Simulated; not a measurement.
Consider the formal exchange of groups at a C–N bond: `BN(C)CF` + `[SH][GaH2]` → `F[CH2][GaH][SH]` + `BNC`.

Computed with an electronic-structure code on PBE0-D4/def2-TZVP structures; ΔE is electronic, products minus reactants. CCSD(T)/CBS adds triple-zeta CCSD(T) − MP2 to the extrapolated MP2 energy (def2 sets, frozen cores). DFT in def2-TZVPP. For Ga outer-core shells are correlated without core-valence functions, which leaves a few kJ/mol of doubt a bond. Scalar relativity is left out up to krypton. Each species was taken in one conformer, which may not be the lowest.

`BN(C)CF`:

```xyz
12

B    -0.752   -0.012    1.395
N    -0.106    0.021    0.162
C     1.019    0.888   -0.139
C    -0.494   -0.825   -0.913
F     0.483   -1.774   -1.169
H    -0.389    0.731    2.259
H    -1.660   -0.774    1.546
H     0.786    1.541   -0.987
H     1.240    1.504    0.730
H     1.904    0.301   -0.392
H    -0.616   -0.253   -1.839
H    -1.414   -1.349   -0.653
```

`[SH][GaH2]`:

Z-matrix (Å, degrees):
```
Ga
S 1 2.199
H 1 1.559 2 115.2
H 1 1.560 2 118.1 3 -180.0
H 2 1.343 1 95.0 3 180.0
```

`F[CH2][GaH][SH]`:

Z-matrix (Å, degrees):
```
C
Ga 1 1.990
F 1 1.391 2 110.8
H 1 1.095 2 111.2 3 -120.2
H 1 1.095 2 111.2 3 120.2
S 2 2.191 1 115.4 3 0.0
H 2 1.560 1 125.8 3 -179.9
H 6 1.345 2 92.6 1 -0.0
```

`BNC`:

Z-matrix (Å, degrees):
```
C
N 1 1.444
H 1 1.090 2 109.0
H 1 1.094 2 111.6 3 119.5
H 1 1.094 2 111.6 3 -119.5
B 2 1.383 1 126.9 3 0.1
H 2 1.008 1 113.9 3 -179.9
H 6 1.197 2 118.8 1 180.0
H 6 1.199 2 118.9 1 -0.0
```

CCSD(T)/CBS gives -7.9 kJ/mol.

(1) Another level gave -2.6 kJ/mol. Which?
A. HF/def2-TZVPP
B. PBE0/def2-TZVPP
C. PBE/def2-TZVPP
D. SCS-MP2/def2-TZVPP

Largest T1 diagnostic among the species: 0.013.

Results:

(1) D. SCS-MP2/def2-TZVPP -2.6, PBE0 -6.9, HF/def2-TZVPP 4.9, PBE -11.3 kJ/mol.

From PBE to PBE0 (25 % exact exchange), in def2-TZVPP and without D4, ΔE moves by +4.5 kJ/mol. In def2-TZVPP, CCSD(T) changes the Hartree–Fock value by −7.7 kJ/mol (the triples alone add −0.0 kJ/mol) and MP2 changes it by −8.8 kJ/mol.

CCSD(T)/CBS has its own doubt, a few kJ/mol and more with outer-core shells, so smaller differences from it don't rank the levels.

Wall-clock times of runs on species here (5 to 12 atoms): PBE0-D4/def2-TZVPP single point (4 runs), 0.85 to 2.1 s each; PBE0-D4/def2-TZVP relaxation (4 runs), 4.7 to 25 s each; CCSD(T)/def2-TZVPP single point (4 runs), 10 s to 2.5 min each; PBE0-D4/def2-TZVP vibrational analysis (2 runs), 28 to 30 s each. They ran on 2 to 4 threads of AMD EPYC 9B45 or Arm Neoverse V2 (where recorded). Some hosts were shared, so the times are rough. The program was a development build.
